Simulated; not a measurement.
The numbers below are computed, except where a source is named.
Task: U79+, configuration [Ne] 3s2 3p1. Code: a radial shooting solver on a logarithmic mesh with Libxc functionals. Model: Dirac Kohn-Sham, exchange-only PBE, spin-unpolarised, spherical densities, finite nucleus; open shells fill j = l - 1/2 first; Fermi nuclear charge, rms radius 5.8571 fm. Some entries of the table are withheld. Estimate them.

orbital  occ.  eigenvalue (eV)  r(max) (bohr)  <r> (bohr)
1s1/2       2        -123398.4       0.008129     0.01365
2s1/2       2        -28973.67        0.04829     0.05590
2p1/2       2        -28332.73        0.03439     0.04519
2p3/2       4        -24404.92        0.04316     0.05507
3s1/2       2        -11776.22         0.1308         (1)
3p1/2       1        -11545.56         0.1202      0.1272
3p3/2       0        -10466.94         0.1355      0.1419
3d3/2       0              (2)         0.1022      0.1204
3d5/2       0              (3)         0.1062      0.1248
4s1/2       0        -6290.300         0.2599      0.2559

Result: 
(1) 3s1/2 <r> (bohr): 0.1368
(2) 3d3/2 eigenvalue (eV): -10190.07
(3) 3d5/2 eigenvalue (eV): -9951.538

Run time: the run behind this needed 0.06 s of wall time on one thread (processor not recorded).
